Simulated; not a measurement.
Ligand exchange: C3H6Ge + CH3FO → C2H3FGe + C2H6O

Species: C3H6Ge `C#[C][GeH2][CH3]`, singlet; CH3FO `OCF`, singlet; C2H3FGe `C#[C][GeH2][F]`, singlet; C2H6O (ethanol) `CCO`, singlet. The partners trade CH3 for F: Ge–CH3 and C–F bonds give way to Ge–F and C–CH3.

Shapes, held fixed at every level: PBE0-D4/def2-TZVP. Flexible molecules stand in one conformer, not always the lowest. Programs: an electronic-structure code. The zero-point and thermal change to 298 K, harmonic and unscaled (PBE0-D4/def2-TZVP), is +1.4 kJ/mol.

| level | kind | ΔH(298 K) (kJ/mol) | less CCSD(T)/def2-TZVPP |
| --- | --- | --- | --- |
| PBE-D4/def2-TZVPP | GGA | -63.9 | +6.4 |
| B3LYP-D4/def2-TZVPP | global hybrid | -70.9 | -0.6 |
| BHLYP-D4/def2-TZVPP | global hybrid | -73.6 | -3.3 |
| wB97M-V/def2-TZVPP | range-separated hybrid | -70.1 | +0.2 |
| MP2/def2-SVP | perturbation theory | -79.4 | -9.1 |
| CCSD(T)/def2-SVP | coupled cluster or CI | -75.5 | -5.2 |
| CCSD/def2-TZVPP | coupled cluster or CI | -71.7 | -1.4 |
| CCSD(T)/def2-TZVPP | coupled cluster or CI | -70.3 | 0.0 |

The highest level, CCSD(T)/def2-TZVPP, gives ΔH(298 K) = -70.3 kJ/mol; the levels span -79.4 to -63.9. The column of differences is taken from that level and isn't an error. No measured value is set beside it here. Relativity is left out for Ge. Outer-core shells of Ge are correlated, in sets that cover them unevenly.

Time and hardware: 28 timed runs behind this (inputs of 6 to 10 atoms) took 0.6 s to 1.9 min of wall time each (median 3.5 s), on 2 to 4 threads of Arm Neoverse V1 (where recorded). Among them: PBE-D4/def2-TZVPP single point (4 runs), 0.85 to 2.1 s each; PBE0-D4/def2-TZVP vibrational analysis (4 runs), 24 s to 1.9 min each. Each time covers all that its run computed. Some hosts were shared, and the program was a development build.
